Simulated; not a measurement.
Ionisation ladder of californium, from Cf to Cf21+. Each ion is in the ground configuration listed by NIST, and IE = E(next ion) - E(this ion). Calculated with a radial shooting solver on a logarithmic mesh with Libxc functionals: scalar-relativistic Kohn-Sham, r2SCAN, spin-polarised, spherical densities, finite nucleus; open shells are filled with parallel spins first (spin-orbit coupling, left out, can overturn this in heavy ions); meta-GGA in the generalised Kohn-Sham scheme; Fermi nuclear charge, rms radius 5.84 fm (estimated from 0.836 A^(1/3) + 0.57 fm).

species       configuration  IE, Delta-SCF (eV)  -e(HOMO) (eV)     HOMO  <r> HOMO (bohr)  IE, NIST (eV)       kind  error (eV)
Cf            [Rn] 5f10 7s2               6.010          2.430  5f down             1.24          6.282       exp.      -0.272
Cf+           [Rn] 5f10 7s1              12.298          8.799  5f down             1.21           12.0  semi-emp.      +0.298
Cf2+              [Rn] 5f10              23.297         16.419  5f down             1.20           22.4  semi-emp.      +0.897
Cf3+               [Rn] 5f9              37.991         30.359  5f down             1.14           37.7  semi-emp.      +0.291
Cf4+               [Rn] 5f8              53.970         45.738  5f down             1.09             52     theory      +2.070
Cf5+               [Rn] 5f7              77.947         68.827    5f up             1.03             75     theory      +2.947
Cf6+               [Rn] 5f6              96.706         87.131    5f up             1.01             91     theory      +5.706
Cf7+               [Rn] 5f5              116.33         106.34    5f up            0.980            113     theory        +3.4
Cf8+               [Rn] 5f4              141.58         126.37    5f up            0.958            133     theory        +8.6
Cf9+           [Hg] 5f7 6p2              145.46         135.10    5f up            0.983            152     theory        -6.5
Cf10+          [Hg] 5f6 6p2              166.67         155.93    5f up            0.960            178     theory       -11.3
Cf11+          [Hg] 5f5 6p2              188.59         177.51    5f up            0.939            201     theory       -12.4
Cf12+          [Hg] 5f4 6p2              211.18         197.20    6p up             1.32            225     theory       -13.8
Cf13+          [Hg] 5f3 6p2              224.22         216.29    6p up             1.29            247     theory       -22.8
Cf14+          [Hg] 5f3 6p1              240.28         232.43    6p up             1.28            265     theory       -24.7
Cf15+              [Hg] 5f3              274.02         261.88    5f up            0.881            286     theory       -12.0
Cf16+              [Hg] 5f2              298.71         286.31    5f up            0.866            310     theory       -11.3
Cf17+              [Hg] 5f1              323.89         311.27    5f up            0.851            334     theory       -10.1
Cf18+                  [Hg]              372.25         363.47       6s             1.08            368     theory        +4.3
Cf19+    [Xe] 4f14 5d10 6s1              394.20         385.33    6s up             1.07            390     theory        +4.2
Cf20+        [Xe] 4f14 5d10              544.13         529.54       5d            0.716            536     theory        +8.1
Cf21+         [Xe] 4f14 5d9              574.30         559.57  5d down            0.709            566     theory        +8.3

Reference values: NIST Atomic Spectra Database (exp. = measured, semi-emp. = semi-empirical, theory = theoretical value adopted there). Errors are taken from the NIST values before rounding. The ionisation energy per charge of the ion left behind rises most, in proportion, at Cf20+ ([Xe] 4f14 5d10), from 19.710 to 25.911 eV. Against the entries that are not theoretical the mean signed error is +0.7 % and the largest -4.3 %. Open shells are spherical and high-spin; term and fine-structure splittings are not resolved. Spin-orbit splitting is averaged out at the scalar-relativistic level.

Time and hardware: 23 timed runs behind this took 0.25 to 0.54 s of wall time each (median 0.29 s), on one thread (processor not recorded).
